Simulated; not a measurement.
Program: an electronic-structure code. Geometries: PBE0-D4/def2-TZVP. ΔE: electronic, gas phase. CCSD(T)/CBS is the MP2 limit (def2-TZVPP, def2-QZVPP) plus CCSD(T) − MP2 in def2-TZVPP, frozen cores. This one scheme is used for every species. DFT in def2-TZVPP. Scalar relativity is left out up to krypton. One conformer a species, not always the lowest.

Reaction (hydrogenolysis of the Si–O bond): `O[SiH2][O][ZnH]` + H₂ → `[SiH3][O][ZnH]` + H₂O

```json
{"level": "LDA (SPW92)", "ΔE (kJ/mol)": "93.3", "difference from CCSD(T)/CBS": "-0.6"}
{"level": "PBE-D4", "ΔE (kJ/mol)": "89.3", "difference from CCSD(T)/CBS": "-4.6"}
{"level": "BLYP-D4", "ΔE (kJ/mol)": "95.0", "difference from CCSD(T)/CBS": "1.1"}
{"level": "PBE0-D4", "ΔE (kJ/mol)": "88.6", "difference from CCSD(T)/CBS": "-5.3"}
{"level": "CAM-B3LYP-D4", "ΔE (kJ/mol)": "94.6", "difference from CCSD(T)/CBS": "0.7"}
{"level": "ωB97X-V", "ΔE (kJ/mol)": "93.4", "difference from CCSD(T)/CBS": "-0.5"}
{"level": "B2PLYP", "ΔE (kJ/mol)": "93.3", "difference from CCSD(T)/CBS": "-0.6"}
{"level": "PBE-QIDH", "ΔE (kJ/mol)": "92.1", "difference from CCSD(T)/CBS": "-1.8"}
{"level": "revPBE", "ΔE (kJ/mol)": "81.7", "difference from CCSD(T)/CBS": "-12.2"}
{"level": "r2SCAN", "ΔE (kJ/mol)": "99.5", "difference from CCSD(T)/CBS": "5.6"}
{"level": "PBE0", "ΔE (kJ/mol)": "85.6", "difference from CCSD(T)/CBS": "-8.3"}
{"level": "r2SCANh", "ΔE (kJ/mol)": "98.2", "difference from CCSD(T)/CBS": "4.3"}
{"level": "CCSD(T)/def2-SVP", "ΔE (kJ/mol)": "80.4", "difference from CCSD(T)/CBS": "-13.5"}
{"level": "HF/def2-QZVPP", "ΔE (kJ/mol)": "86.2", "difference from CCSD(T)/CBS": "-7.7"}
{"level": "SCS-MP2/def2-QZVPP", "ΔE (kJ/mol)": "95.6", "difference from CCSD(T)/CBS": "1.7"}
{"level": "MP2/CBS(def2)", "ΔE (kJ/mol)": "99.1", "difference from CCSD(T)/CBS": "5.2"}
{"level": "CCSD(T)/CBS", "ΔE (kJ/mol)": "93.9", "difference from CCSD(T)/CBS": "0"}
```

Largest T1 diagnostic among the species: 0.016.

From r2SCAN to r2SCAN0 (25 % exact exchange), in def2-TZVPP and without D4, ΔE moves by −3.1 kJ/mol. Leaving LDA and LC-ωPBE aside and taking each functional with its dispersion term where it has one, the values, not all of them listed here, spread over 11.9 kJ/mol, from HSE06-D4 to r2SCAN-D4. LDA lies +7.5 kJ/mol from PBE without D4. In def2-TZVPP, CCSD(T) changes the Hartree–Fock value by +7.3 kJ/mol (the triples alone add +2.8 kJ/mol) and MP2 by +12.5 kJ/mol.

CCSD(T)/CBS has its own doubt, a few kJ/mol, so smaller differences from it don't rank the levels.

Wall times of runs on species here (2 to 8 atoms): CCSD(T)/def2-SVP single point (2 runs), 0.1 to 0.15 s each on 2 threads; BLYP-D4/def2-TZVPP single point (4 runs), 0.1 to 0.9 s each on 2 to 4 threads; CCSD(T)/def2-QZVPP single point (2 runs), 0.15 to 1.4 s each on 2 threads; B3LYP-D4/def2-TZVPP single point (4 runs), 0.1 to 2 s each on 2 to 4 threads; wB97X-V/def2-TZVPP single point (4 runs), 0.15 to 3 s each on 2 to 4 threads; PBE0-D4/def2-TZVP vibrational analysis (4 runs), 0.15 to 45 s each on 2 to 4 threads. The processor was Intel Xeon 6975P-C (where recorded). Some hosts were shared, and the program was a development build.
